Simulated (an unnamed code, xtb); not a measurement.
**Isomers of C5H9FO2 in order of energy**

7 gas-phase structures of C5H9FO2, from a drawn sample of its isomers (lower ones may exist). Each was relaxed with GFN2-xTB; where two conformers were screened, the lower at r2SCAN-D4/def2-SVP//GFN2-xTB is listed:

A. `CO[C@]1(F)CCCO1`, a singlet
B. `CC[C@H](F)CC(=O)O`, a singlet
C. `CC(=O)[C@H](F)CCO`, a singlet
D. `CC1(F)COCOC1`, a singlet
E. `CC[C@@H]1OCO[C@H]1F`, a singlet
F. `CC[C@H](OC)C(=O)F`, a singlet
G. `CC[C@H](CF)C(=O)O`, a singlet

Q: Estimate their order in r2SCAN-D4/def2-SVP//GFN2-xTB energy at these geometries, lowest first.

A: Calculated order at r2SCAN-D4/def2-SVP//GFN2-xTB: B (0.000), G (0.183), A (0.740), F (0.785), C (0.993), E (1.047), D (1.156) eV.

Energies above the lowest of each column, in eV; the last columns are at r2SCAN-D4/def2-SVP geometries and were run for some of them only (a dash: not run or not comparable):

```csv
structure,GFN2-xTB,HF/STO-3G,r2SCAN-D4/def2-SVP//GFN2-xTB,r2SCAN-D4/def2-SVP,CCSD(T)/def2-SVP + ΔMP2/def2-TZVPP
B,0.189,1.212,0.000,0.000,0.000
G,0.248,1.318,0.183,0.171,0.131
A,0.000,0.000,0.740,0.749,0.789
F,0.931,1.403,0.785,0.793,–
C,1.107,1.932,0.993,–,–
E,0.307,0.156,1.047,–,–
D,0.375,0.418,1.156,–,–
```

CCSD(T)/def2-SVP + ΔMP2/def2-TZVPP puts B lowest of those it was run on; GFN2-xTB picks A, HF/STO-3G picks A. Some further structures that were screened fall inside this span and aren't listed. Flexible structures stand in one conformer each, not always the lowest. Frequencies (GFN2-xTB) were run for A, B, G alone. ΔMP2 is the change of the MP2 energy from the smaller to the larger basis.

Over these structures GFN2-xTB departs from r2SCAN-D4/def2-SVP//GFN2-xTB by 0.432 eV on average once a common shift is removed. The r2SCAN-D4/def2-SVP//GFN2-xTB energy: about 1 s on a shared host (unnamed code).

Hardware for the timed runs behind this: 4 threads of Intel Xeon 6975P-C (Granite Rapids). The machines were shared, and the unnamed code was a development build.
